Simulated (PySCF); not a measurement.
# Computed structure and properties of [Bi(NCO)2]+

System: [Bi(NCO)2]+ (singlet); start: displaced along the imaginary mode (C2v). Method: PySCF 2.14.0, RKS TPSS, Bi def2-SVP with ECP60, N def2-SVP, C def2-SVP, O def2-SVP; non-relativistic Hamiltonian with scalar-relativistic core potentials where named; density fitting; no spin-orbit coupling.

Input of the relaxation:

```python
mol = gto.M(atom='''
Bi     0.00961    -0.07080     0.00000
N     -0.01177     0.08673     2.19738
C     -0.02511     0.18512     3.43398
O     -0.03361     0.24773     4.60174
N     -0.01177     0.08673    -2.19738
C     -0.02511     0.18512    -3.43398
O     -0.03361     0.24773    -4.60174''',
    basis={'Bi': 'def2-SVP', 'N': 'def2-SVP', 'C': 'def2-SVP', 'O': 'def2-SVP'},
    ecp={'Bi': 'def2-SVP'},
    charge=1, spin=0)
mf = dft.RKS(mol, xc='TPSS')
mf.grids.atom_grid = (50, 194)
mf = mf.density_fit()  # fitting sets: Bi def2-universal-JKFIT, N def2-universal-JKFIT, C def2-universal-JKFIT, O def2-universal-JKFIT
mf.conv_tol = 1e-08; mf.max_cycle = 55
mf.kernel(dm0)  # dm0: converged density of the start geometry
# quasi-Newton relaxation in Cartesian coordinates to a largest gradient under 0.00045 Eh/bohr, steps kept in the point group
```

Run from Python with OMP_NUM_THREADS=2; the lines above give its settings. Where DIIS fails, smearing, a level shift and second-order steps follow.
It took 83 s on 2 threads of Arm Neoverse V1 (shared host), from the converged density of the start.

Course of the relaxation:

| step | energy above end (eV) | largest force component within the symmetry (eV/Å) |
| --- | --- | --- |
| 0 | 1.0572 | 0.196 |
| 1 | 1.0448 | 0.199 |
| 2 | 0.9811 | 0.495 |
| 3 | 0.8703 | 0.862 |
| 4 | 0.8197 | 1.895 |
| 5 | 0.7367 | 0.952 |
| 6 | 0.5783 | 1.965 |
| 7 | 0.3289 | 2.284 |
| 10 | 0.0549 | 0.445 |
| 11 | 0.0207 | 0.313 |
| 12 | 0.0013 | 0.110 |
| 13 | 0.0003 | 0.044 |
| 14 | 0.0000 | 0.051 |
| 15 | 0.0000 | 0.019 |
(The steps between are left out.)

Relaxed geometry (C2v):

```xyz
7

Bi    0.1960   -1.4448    0.0000
N     0.0052   -0.0385    1.5177
C    -0.0534    0.3935    2.6677
O    -0.1155    0.8516    3.7381
N     0.0052   -0.0385   -1.5177
C    -0.0534    0.3935   -2.6677
O    -0.1155    0.8516   -3.7381
```

```json
{"contact": "Bi1–N2 (NCO)", "Å": "2.078"}
{"contact": "Bi1–N5 (NCO)", "Å": "2.078"}
```

On the finer grid (75, 302):

```yaml
HOMO: -12.20 eV
LUMO: -10.07 eV
Dipole_about_the_centre_of_mass: 2.98 D
Set_of_Mulliken_populations_of_Bi1_outside_the_core_potential: s 3.91, p 7.65, d 10.14
D3_BJ_dispersion_energy_not_in_the_energies: -0.237 eV
```

| atom | Mulliken (e) | Löwdin (e) | spin (e) |
| --- | --- | --- | --- |
| Bi1 | 1.31 | 1.16 | 0.00 |
| N2 | -0.38 | -0.29 | 0.00 |
| C3 | 0.24 | 0.16 | 0.00 |
| O4 | -0.01 | 0.05 | 0.00 |
| N5 | -0.38 | -0.29 | 0.00 |
| C6 | 0.24 | 0.16 | 0.00 |
| O7 | -0.01 | 0.05 | 0.00 |

No frequency check is given for this geometry.

Taking off one NCO (charge -1, singlet; the rest: singlet) in vacuum, both parts rigid, costs 14.65 eV; the small basis without counterpoise inflates it. Most of it is the attraction of opposite charges; other ways to part are cheaper, and one spin state was tried for the rest.

Rigid scan of NCO along the line from its metal:

```
distance to N2 (Å)  energy (eV)
              1.78        1.425
              1.88        0.536
              1.98        0.114
              2.08        0.000
              2.18        0.084
              2.28        0.291
              2.48        0.874
              2.78        1.783
              3.18        2.676
              3.68        3.291
```

One start shape was tried, so this needn't be the lowest isomer.
